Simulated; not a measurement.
Results of a calculation; reference values are marked as such.
Ra23+, configuration [Kr] 4d10 4f14 5s2 5p3. Code: a radial shooting solver on a logarithmic mesh with Libxc functionals. Model: non-relativistic Kohn-Sham, PBE, spin-polarised, spherical densities, point nucleus; open shells are filled with parallel spins first (spin-orbit coupling, left out, can overturn this in heavy ions); relativity is left out, which matters for an element this heavy.

Unscreened Slater integrals over Kohn-Sham orbitals (hartree). They are taken over the spin-up orbitals.

| integral | value |
|---|---|
| F0(5p,5p) | 1.1637 |
| F2(5p,5p) | 0.63160 |
| F0(5p,5s) | 1.1788 |
| G1(5p,5s) | 0.82032 |
| F0(5p,4f) | 1.4295 |
| F2(5p,4f) | 0.45290 |
| G2(5p,4f) | 0.13471 |
| G4(5p,4f) | 0.12707 |
| F0(5p,4d) | 1.4229 |
| F2(5p,4d) | 0.46518 |
| G1(5p,4d) | 0.12980 |
| G3(5p,4d) | 0.13197 |
| F0(5s,5s) | 1.1949 |
| F0(5s,4f) | 1.4587 |
| G3(5s,4f) | 0.13828 |
| F0(5s,4d) | 1.4517 |
| G2(5s,4d) | 0.14032 |
| F0(4f,4f) | 2.4452 |
| F2(4f,4f) | 1.2659 |
| F4(4f,4f) | 0.81852 |
| F6(4f,4f) | 0.59635 |
| F0(4f,4d) | 2.3776 |
| F2(4f,4d) | 1.1848 |
| F4(4f,4d) | 0.76768 |
| G1(4f,4d) | 1.2855 |
| G3(4f,4d) | 0.85886 |
| G5(4f,4d) | 0.62255 |
| F0(4d,4d) | 2.3471 |
| F2(4d,4d) | 1.2027 |
| F4(4d,4d) | 0.81285 |

Derived for the open shells (J is the average intra-shell exchange parameter used in DFT+U). 5p: J = F2/5 = 0.1263 hartree.

The run behind this took 0.19 s of wall time on one thread (processor not recorded).
